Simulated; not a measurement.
Removal energies from the meitnerium ion Mt8+, [Rn] 5f14 6d1, by Delta-SCF beside the eigenvalue of the level emptied. Method: non-relativistic Kohn-Sham, PBE, spin-polarised, spherical densities, point nucleus; computed with a radial shooting solver on a logarithmic mesh with Libxc functionals. Open shells are filled with parallel spins first.

removed from              final configuration  Delta-SCF (eV)  -eigenvalue (eV)
6d                                  [Rn] 5f14          110.95            103.70
6p                          [Hg] 5f14 6p5 6d1          152.04            143.76
6s            [Xe] 4f14 5d10 5f14 6s1 6p6 6d1          177.56            168.80
5f                              [Rn] 5f13 6d1          187.23            174.74

Run times: 5 timed runs behind this took 0.25 to 0.26 s of wall time each (median 0.25 s), on one thread (processor not recorded).
